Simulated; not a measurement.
All-electron atom: Gd4+ in [Kr] 4d10 4f6 5s1 5p6 5d1 (not the ground configuration). All-electron calculation, scalar-relativistic Kohn-Sham, LDA (Slater exchange, Perdew-Zunger correlation), spin-polarised, spherical densities, finite nucleus; open shells are filled with parallel spins first (spin-orbit coupling, left out, can overturn this in heavy ions); Fermi nuclear charge, rms radius 5.1569 fm. Program: a radial shooting solver on a logarithmic mesh with Libxc functionals.

Radial electron density D(r) = 4 pi r^2 rho(r):

```
   r/bohr * D(r) (the largest magnitude, 113, reaches the edge; | marks zero)
  0.00377 |              *
 0.004988 |                    *
 0.006653 |                           *
 0.008803 |                                  *
  0.01174 |                                       *
  0.01554 |                                         *
  0.02072 |                                      *
  0.02742 |                                    *
  0.03657 |                                      *
  0.04877 |                                               *
  0.06453 |                                                      *
  0.08607 |                                                  *
   0.1139 |                                         *
   0.1519 |                                            *
    0.201 |                                               *
    0.268 |                                *
   0.3546 |                   *
    0.473 |                       *
   0.6309 |                    *
   0.8347 |          *
    1.113 |     *
    1.473 |   *
    1.965 | *
      2.6 *
    3.467 *
    4.588 *
```

D(r) has 4 maxima, at r = 0.0152, 0.0677, 0.189, 0.517 bohr, and minima at 0.0290, 0.123, 0.372 bohr, inside which lie 1.93, 11.11, 29.36 electrons.

Run time: the run behind this took 0.32 s (wall time) on one thread (processor not recorded).
